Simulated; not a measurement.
All-electron atom: Fm V in [Rn] 5f10. Calculated with a radial shooting solver on a logarithmic mesh with Libxc functionals: scalar-relativistic Kohn-Sham, SCAN, spin-polarised, spherical densities, finite nucleus; open shells are filled with parallel spins first (spin-orbit coupling, left out, can overturn this in heavy ions); meta-GGA in the generalised Kohn-Sham scheme; Fermi nuclear charge, rms radius 5.89 fm (estimated from 0.836 A^(1/3) + 0.57 fm).

Normalised radial functions P(r) = r R(r), r in bohr:

| r | 6s up | 5f down |
|---|---|---|
| 0.0005021 | 0.0604 | 0.0000 |
| 0.0007797 | 0.0792 | 0.0000 |
| 0.001201 | 0.1008 | 0.0000 |
| 0.001865 | 0.1245 | 0.0000 |
| 0.002872 | 0.1445 | 0.0000 |
| 0.00446 | 0.1515 | 0.0000 |
| 0.00687 | 0.1286 | 0.0001 |
| 0.01067 | 0.0550 | 0.0003 |
| 0.01643 | -0.0713 | 0.0014 |
| 0.02551 | -0.2008 | 0.0062 |
| 0.0393 | -0.1877 | 0.0246 |
| 0.06102 | 0.0788 | 0.0856 |
| 0.09398 | 0.3116 | 0.2346 |
| 0.1459 | -0.0359 | 0.4708 |
| 0.2248 | -0.4264 | 0.5528 |
| 0.349 | 0.2526 | 0.1003 |
| 0.5376 | 0.5012 | -0.7088 |
| 0.8347 | -0.6897 | -1.0679 |
| 1.286 | -1.0402 | -0.7629 |
| 1.996 | -0.3846 | -0.3147 |
| 3.075 | -0.0412 | -0.0676 |
| 4.775 | -0.0007 | -0.0049 |

6s up: eigenvalue -105.55 eV, 5 radial nodes at r = 0.0131, 0.0551, 0.142, 0.311, 0.661 bohr, <r> = 1.23 bohr, 90 % of the charge inside 1.74 bohr. 5f down: eigenvalue -50.025 eV, 1 radial node at r = 0.369 bohr, <r> = 1.03 bohr, 90 % of the charge inside 1.62 bohr.

The run behind this took 0.34 s (wall time) on one thread (processor not recorded).
